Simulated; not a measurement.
Ra+, configuration [Xe] 4f14 5d10 6s1.5 6p6 7s1 6d0.5 (fractional occupations, a model configuration). Method: non-relativistic Kohn-Sham, MS2 meta-GGA, spin-unpolarised, spherical densities, point nucleus; meta-GGA in the generalised Kohn-Sham scheme; relativity is left out, which matters for an element this heavy; computed with a radial shooting solver on a logarithmic mesh with Libxc functionals.

X-ray form factor f0, the Fourier transform of the density (f0(0) = 87):

sin(theta)/lambda (1/angstrom),f0 (electrons)
0.05,85.459
0.1,81.839
0.15,77.547
0.2,73.189
0.25,69.020
0.3,65.176
0.4,58.425
0.5,52.529
0.6,47.301
0.8,38.927
1,32.736
1.25,26.586
1.5,21.687
2,15.696

The calculation behind this needed 0.09 s on one thread (processor not recorded).
